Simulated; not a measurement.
Values are calculated unless marked as measured or tabulated.
All-electron atom: neutral thorium in [Rn] 5f1 6d1 7s2 (not the ground configuration). Code: a radial shooting solver on a logarithmic mesh with Libxc functionals. Model: scalar-relativistic Kohn-Sham, SCAN, spin-polarised, spherical densities, finite nucleus; open shells are filled with parallel spins first (spin-orbit coupling, left out, can overturn this in heavy ions); meta-GGA in the generalised Kohn-Sham scheme; Fermi nuclear charge, rms radius 5.7848 fm.

Normalised radial functions P(r) = r R(r), r in bohr:

r	6p up	6p down
0.0007707	0.0012	0.0012
0.00107	0.0021	0.0021
0.001473	0.0035	0.0035
0.002029	0.0058	0.0059
0.002794	0.0096	0.0098
0.003879	0.0160	0.0163
0.005342	0.0261	0.0264
0.007356	0.0414	0.0420
0.01021	0.0644	0.0653
0.01406	0.0940	0.0952
0.01937	0.1268	0.1285
0.02667	0.1506	0.1526
0.03702	0.1412	0.1431
0.05099	0.0710	0.0719
0.07021	-0.0624	-0.0632
0.09747	-0.1931	-0.1957
0.1342	-0.1753	-0.1776
0.1848	0.0524	0.0531
0.2546	0.2847	0.2885
0.3534	0.1660	0.1682
0.4866	-0.2631	-0.2666
0.6702	-0.4372	-0.4430
0.9303	0.0034	0.0030
1.281	0.6327	0.6411
1.764	0.8444	0.8574
2.43	0.6040	0.5965
3.373	0.2594	0.2403
4.645	0.0688	0.0637
6.397	0.0102	0.0099
8.88	0.0005	0.0007
12.23	0.0000	0.0000

6p up: eigenvalue -21.767 eV, 4 radial nodes at r = 0.0613, 0.174, 0.404, 0.929 bohr, <r> = 1.94 bohr, 90 % of the charge inside 2.82 bohr. 6p down: eigenvalue -21.609 eV, 4 radial nodes at r = 0.0613, 0.174, 0.404, 0.929 bohr, <r> = 1.91 bohr, 90 % of the charge inside 2.75 bohr.

Empty levels of this run are not shown, since the potential may be unsettled where no density lies.

Cost: the run behind this needed 0.79 s (wall time) on one thread (processor not recorded).
